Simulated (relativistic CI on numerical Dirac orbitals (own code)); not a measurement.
# No XXIII: sensitivity of the levels to the model

Base calculation: Dirac-Coulomb-Breit CI, KLI orbitals optimised for each configuration, QED by a radiative potential, unscaled Slater integrals.

CI space (outside the closed core [Xe] 4f14): 5d10.6s2, 5d10.6s.5f, 5d10.6s.6p, 5d10.6s.6d, 5d9.6s2.5f, 5d10.5f.6d, 5d10.6s.6f, 5d10.5f.5g, 5d10.6p.6d, 5d10.5f2, 5d9.5f3, 5d10.6p2, 5d9.5f.6p2, 5d10.5f.6p, 5d9.5f2.6p. Double excitations out of closed p, d and f shells are left out; levels of such configurations are missing from the list, as are those of other unlisted configurations, and high levels can miss mixing partners.

Variants: (1) QED terms removed; (2) configuration mixing switched off. Shifts of the energy above 5d10.6s2 1S_0, in cm⁻¹, for the lowest level and the first level of each name with at least 55 % of one term (blank where a level changes its place among those of its configuration and J or its character, or is not in the variant):

| Level | Base | Δ(1) | Δ(2) |
| --- | --- | --- | --- |
| 5d10.6s2 1S_0 | 0 | 0 | 0 |
| 5d10.6s.5f 3F°_2 | 68714 | +3905 | +6437 |
| 5d10.6s.5f 3F°_3 | 73606 | +3900 | +6308 |
| 5d10.6s.5f 3F°_4 | 100587 | +3787 | +6207 |
| 5d10.6s.5f 1F°_3 | 110409 | +3794 | +6651 |
| 5d10.5f2 3H_4 | 171544 | +7808 | -6565 |
| 5d10.5f2 3F_2 | 184547 | +7799 | -6204 |
| 5d10.5f2 3H_5 | 200843 | +7694 | -6652 |
| 5d10.5f2 3F_3 | 208931 | +7693 | -6483 |
| 5d10.5f2 3P_0 | 221510 | +7779 | -6270 |
| 5d10.5f2 3H_6 | 221528 | +7649 | -6652 |
| 5d10.5f2 3P_1 | 239019 | +7694 | -6582 |
| 5d10.5f2 3F_4 | 240916 | +7578 | -6528 |
| 5d10.5f2 1I_6 | 247269 | +7623 | -6652 |
| 5d10.6s.6p 3P°_0 | 250415 | +2833 | +1572 |
| 5d10.6s.6p 3P°_1 | 269014 | +2834 | +9358 |
| 5d10.5f2 1S_0 | 308244 | +7575 | -6381 |
| 5d10.5f.6p 3G_3 | 375110 | +6780 | -6681 |
| 5d10.6s.6p 3P°_2 | 583157 | +2832 | +3777 |
| 5d10.6p2 3P_0 | 606406 | +5706 | -11174 |
| 5d10.6s.6p 1P°_1 | 617031 | +2826 | +23977 |
| 5d10.5f.6p 3D_1 | 715795 | +6775 | -6564 |

At this charge transitions that keep the count of f electrons are usually good to a few per cent. Terms inside the open d or f shell come out 10 to 20 % too wide with unscaled integrals. Levels that differ in their count of f electrons can be misplaced by several ten thousand cm⁻¹, since the correlation energy of f electrons is missing or only estimated; rates across such gaps can be off by orders of magnitude.

Ionisation energy from one configuration of each of the two ions, the ground ones as tabulated or assumed: base 495.67 eV; QED terms removed 496.084 eV. The NIST ASD value (theoretical) is 496 ± 4 eV.

LS names give the leading component of a level, which can be under half, so a name can repeat, a term be missing and a line seem to break the LS rules.

Cost: 3 timed runs behind this needed 1.8 to 2.2 s of wall time each, on one thread of Intel Xeon Platinum 8488C (Sapphire Rapids). The hosts were shared with other jobs, which can slow a run.
